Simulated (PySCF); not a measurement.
# Spin-rotation constants: SMILES [C@H]1(F)C(C)=C1Br, C4H4BrF

Geometry:
| atom | x (Å) | y (Å) | z (Å) |
| --- | --- | --- | --- |
| C1 | -1.504 | 0.273 | -0.123 |
| C2 | -0.051 | 0.114 | -0.071 |
| C3 | 1.170 | 0.591 | -0.051 |
| Br4 | 2.333 | 2.028 | -0.118 |
| C5 | 1.060 | -0.878 | 0.085 |
| F6 | 1.261 | -1.443 | 1.328 |
| H7 | -1.913 | -0.315 | -0.945 |
| H8 | -1.768 | 1.320 | -0.259 |
| H9 | -1.946 | -0.093 | 0.804 |
| H10 | 1.367 | -1.593 | -0.671 |

Method used: GIAO X3LYP/STO-3G magnetisability, rotational g tensor and spin-rotation constants, non-relativistic, gas phase in PySCF 2.14.0. Geometry: GFN2-xTB.

The calculation is non-relativistic, which matters for the atoms heavier than Zn.

(1) Give the nuclear spin-rotation constants along the inertial axes (H = +C I·J) beside the isotropic shieldings.

Results:

(1) Rotational constants 3.7483, 1.2420, 0.9727 GHz. A star marks the isotopologue with that one atom substituted, in its own axes.
| atom | isotope | Caa (kHz) | Cbb (kHz) | Ccc (kHz) | mean (kHz) | σ (ppm) |
| --- | --- | --- | --- | --- | --- | --- |
| Br4 | 79Br | 1.110 | 1.338 | 0.547 | 0.998 | 2674.2 |
| F6 | 19F | 0.994 | 0.562 | 0.260 | 0.606 | 407.4 |
| H7 | 1H | -0.282 | -0.124 | -0.036 | -0.147 | 31.5 |
| H8 | 1H | -0.262 | -0.039 | -0.099 | -0.133 | 31.0 |
| H9 | 1H | -0.222 | -0.131 | -0.045 | -0.133 | 31.4 |
| H10 | 1H | -0.393 | -0.110 | 0.004 | -0.166 | 30.5 |
| C1 | 13C* | 0.256 | 0.073 | 0.052 | 0.127 | 217.5 |
| C2 | 13C* | 0.711 | 0.421 | 0.071 | 0.401 | 126.4 |
| C3 | 13C* | 1.145 | 0.269 | 0.104 | 0.506 | 121.2 |
| C5 | 13C* | 0.579 | 0.192 | 0.047 | 0.273 | 178.4 |

For the geometry as given, no vibrational averaging.

Timing: the PySCF run behind this (10 atoms in its input) took 6.1 s on one thread of Intel Xeon Platinum 8488C, with a peak memory of 0.5 GiB. The host was shared with other jobs.
